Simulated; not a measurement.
Reactions of CH7BGeSe, SMILES `C[B]([GeH3])[SeH]`.

Isolated molecules relaxed with PBE0-D4/def2-TZVP; ΔE leaves out vibrations. CCSD(T)/CBS is the MP2 limit (def2-TZVPP, def2-QZVPP) plus CCSD(T) − MP2 in def2-TZVPP, frozen cores. This one scheme is used for every species. Functionals use def2-TZVPP. No spin–orbit coupling; open shells (•) take unrestricted orbitals. def2 core potentials past Kr. For Ge, Hf, Se outer-core shells are correlated without core-valence functions, which leaves a few kJ/mol of doubt a bond. Scalar relativity is left out up to krypton. Each species was taken in one conformer, which may not be the lowest.

```tsv
reaction	PBE-D4 (kJ/mol)	MP2/CBS(def2) (kJ/mol)	ωB97X-V (kJ/mol)	CCSD(T)/CBS(def2) (kJ/mol)
`C[B]([GeH3])[SeH]` + `CC=C=N` → `C[BH][GeH3]` + `CC([SeH])=C=N`	136	138	131	139
`C[B]([GeH3])[SeH]` + `[F][AlH][F]` → `[F][Al]([F])[SeH]` + `C[BH][GeH3]`	-8	-10	-17	-14
`C[B]([GeH3])[SeH]` + `C#CC` → `C#CC[SeH]` + `C[BH][GeH3]`	158	161	150	157
`C[B]([GeH3])[SeH]` + `Cl[SiH]1CN1` → `CB(Cl)[SeH]` + `[GeH3][SiH]1CN1`	-14	-3	-6	-4
`C[B]([GeH3])[SeH]` + `C[O][GeH2][CH3]` → `C[O][GeH]([CH3])[SeH]` + `C[BH][GeH3]`	30	31	24	30
`C[B]([GeH3])[SeH]` → `C[B][GeH3]`• + `[SeH]`•	425	453	419	433
`C[B]([GeH3])[SeH]` + `C[NH][GeH3]` → `[GeH3][NH][GeH3]` + `CB(C)[SeH]`	-81	-101	-95	-94
`C[B]([GeH3])[SeH]` + `[Cl][Hf]([Cl])([Cl])[Cl]` → `C[B](Cl)[GeH3]` + `[Cl][Hf]([Cl])([Cl])[SeH]`	56	56	56	57
```

Largest T1 diagnostic: 0.014, for `[Cl][Hf]([Cl])([Cl])[Cl]`.

Wall times of runs on species here (2 to 13 atoms): PBE-D4/def2-TZVPP single point (21 runs), 0.55 to 12 s each on 2 to 4 threads, plus one NVIDIA H100 GPU for one of the runs; PBE0-D4/def2-TZVP vibrational analysis (17 runs), 4.7 s to 2.8 min each on 2 to 4 threads. They ran on various AMD EPYC, Arm Neoverse and Intel Xeon processors (where recorded). Some hosts and some GPUs were shared with other jobs. The program was a development build.
